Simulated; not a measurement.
Isolated molecules relaxed with PBE0-D4/def2-TZVP; ΔE leaves out vibrations. CBS: MP2 limit from def2 TZ/QZ plus the TZ coupled-cluster correction, frozen cores. This one scheme is used for every species, atoms too. DFT in def2-TZVPP. B3LYP here is the variant with VWN-RPA as its local correlation; programs differ in this. Open shells (•) are unrestricted, without spin–orbit coupling. Spin–orbit coupling would lower the free atoms: a little for Cl. One conformer a species, not always the lowest.

Reaction (homolysis of the Cl–Si bond): `CO[SiH](F)Cl` → Cl• + `CO[SiH]F`•

CCSD(T)/CBS gives +507.7 kJ/mol.

Problem. Another level gave +492.4 kJ/mol. Which?
A. CAM-B3LYP/def2-TZVPP
B. B3LYP/def2-TZVPP
C. PBE0-D4/def2-TZVPP
D. LDA (SPW92)/def2-TZVPP

Solution. C. PBE0-D4 492.4, CAM-B3LYP 480.2, LDA (SPW92) 549.6, B3LYP 469.9 kJ/mol.

Largest T1 diagnostic among the species: 0.014.

Leaving LDA and LC-ωPBE aside and taking each functional with its dispersion term where it has one, the values, not all of them listed here, spread over 40.1 kJ/mol, from BLYP-D4 to ωB97M-V. LDA lies +66.6 kJ/mol from PBE without D4, its usual overbinding. From BLYP to BHLYP (50 % exact exchange), in def2-TZVPP and without D4, ΔE moves by +15.1 kJ/mol. At CCSD(T), def2-SVP lies −42.8 kJ/mol from the extrapolated value and def2-TZVPP −17.1 kJ/mol: correlation converges slowly with the basis, and small sets miss more of it in the bonded molecule than in its fragments.

CCSD(T)/CBS has its own doubt, a few kJ/mol and more with outer-core shells, so smaller differences from it don't rank the levels.

Wall-clock times of runs on species here (8 to 9 atoms): BLYP-D4/def2-TZVPP single point (2 runs), 0.9 to 1.4 s each; CCSD(T)/def2-SVP single point (2 runs), 1.6 to 3.6 s each; wB97M-V/def2-TZVPP single point (2 runs), 4.2 to 7.5 s each; CCSD(T)/def2-TZVPP single point (2 runs), 27 s to 1.8 min each. They ran on 4 threads of Arm Neoverse V2 or Intel Xeon 6975P-C. The hosts were shared with other jobs. The program was a development build.
